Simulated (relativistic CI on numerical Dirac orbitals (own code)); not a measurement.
## What each ingredient does to the levels of Og60+

Base calculation: Dirac-Coulomb-Breit CI, KLI orbitals optimised for each configuration, QED by a radiative potential, unscaled Slater integrals.

CI space (outside the closed core [Ar] 3d10): 4s2 4p6 4d10 4f12, 4s2 4p6 4d9 4f13, 4s2 4p6 4d10 4f11 5s, 4s2 4p6 4d8 4f14, 4s2 4p6 4d10 4f10 5s2, 4s2 4p5 4d10 4f13, 4s2 4p6 4d10 4f11 5p, 4s2 4p6 4d10 4f10 5s 5p, 4s2 4p6 4d9 4f12 5s, 4s2 4p6 4d9 4f11 5s2, 4s2 4p6 4d8 4f13 5s, 4s2 4p6 4d10 4f11 5d, 4s2 4p4 4d10 4f14, 4s2 4p6 4d10 4f10 5s 5d, 4s2 4p6 4d10 4f10 5p2, 4s 4p6 4d10 4f13, 4s2 4p6 4d9 4f12 5p, 4s2 4p5 4d9 4f14, 4s2 4p6 4d10 4f11 5f, 4s2 4p6 4d10 4f11 6s, 4s2 4p6 4d10 4f11 5g, 4s2 4p5 4d10 4f11 5s2, 4s2 4p6 4d8 4f13 5d, 4s2 4p5 4d10 4f12 5s, 4s2 4p6 4d10 4f11 6d, 4p6 4d10 4f14, 4s 4p6 4d9 4f14, 4s2 4p6 4d10 4f11 7s, 4s2 4p4 4d10 4f13 5s, 4s2 4p4 4d10 4f13 5p, 4s 4p5 4d10 4f14, 4p6 4d10 4f13 5s. Levels of other configurations are missing.

Variants: (1) QED terms removed. Shifts of the energy above 4s2 4p6 4d10 4f12 3H_6, in eV, for the lowest level and the first level of each name with at least 55 % of one term (blank where a level changes its place among those of its configuration and J or its character, or is not in the variant):

```
                     Level     Base    Δ(1)
    4s2 4p6 4d10 4f12 3H_6    0.000   0.000
    4s2 4p6 4d10 4f12 3F_4    2.222  +0.001
    4s2 4p6 4d10 4f12 3H_5   50.301  -0.162
    4s2 4p6 4d10 4f12 3F_3   54.182  -0.161
    4s2 4p6 4d10 4f12 3P_2   62.216  -0.162
    4s2 4p6 4d10 4f12 1I_6   63.552  -0.160
    4s2 4p6 4d10 4f12 3P_1   67.694  -0.161
    4s2 4p6 4d10 4f12 3H_4  103.298  -0.324
4s2 4p6 4d10 4f11 5s 5I°_8  498.425  -3.395
4s2 4p6 4d10 4f11 5s 3D°_3  518.887  -3.392
4s2 4p6 4d10 4f11 5s 5I°_7  549.084  -3.557
4s2 4p6 4d10 4f11 5s 3P°_0  564.571  -3.556
4s2 4p6 4d10 4f11 5s 3I°_6  565.972  -3.555
    4s2 4p6 4d9 4f13 3H°_6  566.122  +0.293
4s2 4p6 4d10 4f11 5s 3L°_9  567.515  -3.556
    4s2 4p6 4d9 4f13 3F°_4  568.390  +0.293
4s2 4p6 4d10 4f11 5s 5D°_4  569.008  -3.559
    4s2 4p6 4d9 4f13 1D°_2  579.632  +0.291
```

At this charge energies of transitions that change n are usually good to better than 1 %, and those within a shell (Δn = 0) to a few per cent.

Ionisation energy from the two ground configurations alone: base 3888.14 eV.

LS names give the leading component of a level, which can be under half, so a name can repeat, a term be missing and a line seem to break the LS rules.

Timing: of two timed runs behind this, the shorter took 9 s of wall time and the longer 11 s, on one thread (processor not recorded).
